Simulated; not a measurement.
Rg, 111 electrons, occupied as [Rn] 5f14 6d10 7s1 (a chosen configuration; the ground configuration is not known).

Method: scalar-relativistic Kohn-Sham, PBE, spin-polarised, spherical densities, finite nucleus; open shells are filled with parallel spins first (spin-orbit coupling, left out, can overturn this in heavy ions); Fermi nuclear charge, rms radius 6.05 fm (estimated from 0.836 A^(1/3) + 0.57 fm); hard spherical wall at 10 bohr; computed with a radial shooting solver on a logarithmic mesh with Libxc functionals.

Energy parts (eV):
| part | energy |
|---|---|
| total | -1245768.69 |
| kinetic | 1635540.13 |
| electron-nucleus | -3308583.61 |
| Hartree | 445532.02 |
| exchange-correlation | -18257.23 |

Orbitals (lengths in bohr, moments of r in powers of bohr):
| orbital | occ. | eigenvalue (eV) | <r^4> |
|---|---|---|---|
| 1s up | 1 | -187480.3 | 6.596e-08 |
| 1s down | 1 | -187480.3 | 6.596e-08 |
| 2s up | 1 | -37987.11 | 8.079e-06 |
| 2s down | 1 | -37987.10 | 8.079e-06 |
| 2p up | 3 | -28732.34 | 9.642e-06 |
| 2p down | 3 | -28732.34 | 9.642e-06 |
| 3s up | 1 | -10147.85 | 0.0002874 |
| 3s down | 1 | -10147.84 | 0.0002874 |
| 3p up | 3 | -7675.363 | 0.0004212 |
| 3p down | 3 | -7675.356 | 0.0004212 |
| 3d up | 5 | -6143.149 | 0.0003394 |
| 3d down | 5 | -6143.143 | 0.0003394 |
| 4s up | 1 | -2876.111 | 0.005375 |
| 4s down | 1 | -2876.102 | 0.005375 |
| 4p up | 3 | -2075.795 | 0.008655 |
| 4p down | 3 | -2075.784 | 0.008655 |
| 4d up | 5 | -1492.646 | 0.01054 |
| 4d down | 5 | -1492.634 | 0.01054 |
| 4f up | 7 | -947.0492 | 0.009657 |
| 4f down | 7 | -947.0378 | 0.009656 |
| 5s up | 1 | -732.7525 | 0.07851 |
| 5s down | 1 | -732.7397 | 0.07850 |
| 5p up | 3 | -467.4414 | 0.1429 |
| 5p down | 3 | -467.4253 | 0.1429 |
| 5d up | 5 | -256.3511 | 0.2478 |
| 5d down | 5 | -256.3269 | 0.2478 |
| 6s up | 1 | -125.8061 | 1.428 |
| 6s down | 1 | -125.7804 | 1.426 |
| 5f up | 7 | -63.1146 | 0.6565 |
| 5f down | 7 | -63.0854 | 0.6552 |
| 6p up | 3 | -56.1221 | 3.830 |
| 6p down | 3 | -56.0507 | 3.793 |
| 7s up | 1 | -8.6055 | 90.48 |
| 7s down | 0 | -7.9789 | 93.84 |
| 6d up | 5 | -6.5328 | 33.10 |
| 6d down | 5 | -6.1471 | 32.40 |
| 7p up | 0 | -0.8128 | 662.6 |
| 7p down | 0 | -0.4032 | 721.7 |
| 7d up | 0 | 2.9944 | 1876 |
| 7d down | 0 | 3.2047 | 1912 |
| 6f up | 0 | 5.1138 | 2184 |
| 6f down | 0 | 5.3185 | 2231 |

The highest occupied level is 6d down at -6.147 eV. The configuration is held as typed, so some empty levels lie below it. Spin moment in Bohr magnetons: 1. The pressure on the wall is 0.00162 GPa.

The calculation behind this took 0.41 s of wall time on one thread (processor not recorded).
